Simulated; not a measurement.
The same path of CH$_{6}$SeSi (9 atoms, charge 0, multiplicity 1) was run 3 times with different band settings. Lost on the way: Si2–H8. Made: Se3–H8.

The calculation used RKS PBE-D4/def2-SVP.

Relaxed end points:

```xyz
9
Properties=species:S:1:pos:R:3
C -0.869 0.613 -0.599
Si 0.490 -0.631 -0.195
Se 1.854 0.074 1.528
H -1.473 0.257 -1.460
H -0.433 1.598 -0.854
H -1.549 0.748 0.266
H 1.444 -0.793 -1.346
H -0.116 -1.972 0.131
H 0.741 0.059 2.513
```

```xyz
9
Properties=species:S:1:pos:R:3
C -0.996 0.815 -0.764
Si -0.442 -1.030 -0.446
Se 1.352 -0.273 1.257
H -1.498 0.800 -1.758
H -0.201 1.589 -0.821
H -1.766 1.144 -0.035
H 0.835 -0.962 -1.340
H 2.081 -1.568 1.308
H 0.723 -0.562 2.582
```

Common settings: spring 5.0 eV/Å²; optimiser quadratic models (default); force threshold 0.03 eV/Å; iteration limit 60; end points relaxed.

| run | movable images | climbing image | start path |
| --- | --- | --- | --- |
| 1 | 5 | yes | through a guess of the saddle point |
| 2 | 5 | yes | straight line |
| 3 | 4 | no | through a guess of the saddle point |

(1) What does each run give, and how far can it be trusted?

Answers

(1) Run 1: converged after 10 iterations, highest image 2.508 eV above the first end. Neighbouring images differ by up to 1.4 eV, so the band resolves the path poorly. A vibrational analysis at the climbing image gives one clearly imaginary mode, 514i cm⁻¹: a first-order saddle point.
Run 2: converged after 10 iterations, highest image 2.508 eV above the first end. Neighbouring images differ by up to 1.4 eV, so the band resolves the path poorly. Another band between the same ends (5 images) ends at a top of the same energy, where a vibrational analysis finds 1 clearly imaginary mode.
Run 3: converged after 9 iterations, highest image 2.465 eV above the first end. Neighbouring images differ by up to 1.3 eV, so the band resolves the path poorly. No image climbed, so the highest image needn't sit at the top of the path.
The orbitals stay closed-shell, which can raise the energy where a bond breaks towards radicals; this wasn't checked here.

Wall-clock times: PBE-D4/def2-SVP relaxation (2 runs, 9 atoms), 3.9 to 10 s each; PBE-D4/def2-SVP vibrational analysis, 20 s; PBE-D4/def2-SVP path search (3 runs, 9 atoms), 23 to 31 s each. They ran on 2 threads of AMD EPYC 9R45 (Zen 5). Launch command: `dft run input.yaml --threads 2 --pin off --max-ram 3072MiB --backend cpu --events-out ev --progress --plain --runs-dir out`. The times give a sense of scale, and aren't a controlled comparison. The hosts were shared, so the times are rough. The program was a development build.
